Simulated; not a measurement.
Energy difference R1 → P1, each structure at its B3LYP-D3(BJ)/def2-TZVP stationary point, reached from a drawn start; harmonic modes at that level show minima.
R1, BClH6OSn (SMILES B[O][SnH3].Cl) (charge 0, multiplicity 1):
```xyz
10

O      0.4799     0.0857    -0.0462
Sn    -1.5017    -0.1232     0.3197
H     -1.6754    -1.7813     0.6502
H     -2.2325     0.3843    -1.1285
H     -1.8012     0.8948     1.6527
B      1.3635     0.8578     0.6117
H      1.0112     1.5346     1.5399
H      2.5022     0.8480     0.2444
H      0.9183    -0.9336    -1.4152
Cl     0.9360    -1.7672    -2.4288
```
P1, BClH6OSn (SMILES B[O][SnH3].Cl) (charge 0, multiplicity 1):
```xyz
10

O      0.445     0.071     0.000
Sn    -1.571    -0.139     0.000
H     -1.763    -1.826     0.000
H     -2.088     0.636    -1.425
H     -2.088     0.636     1.425
B      1.106     1.243     0.000
H      0.503     2.283     0.000
H      2.302     1.219     0.000
H      1.332    -1.454     0.000
Cl     1.822    -2.670     0.000
```

P less R. No zero-point or thermal terms; no spin–orbit coupling. One arrangement of each flexible species, with no search for the lowest. No counterpoise correction.

Programs: an electronic-structure code with Gaussian orbitals. All values are computed, each at the level named. Elements past Kr take the def2 small-core potentials, without spin–orbit coupling.

Question: Give the reaction energy at the level PBE0/def2-TZVPPD.

Answer: 0.1 kcal/mol

Question: Give the reaction energy at the level SVWN5/def2-TZVPPD.

Answer: 0.3 kcal/mol

Question: What is the computed reaction energy (B97M-V/def2-TZVPPD)?

Answer: 0.2 kcal/mol
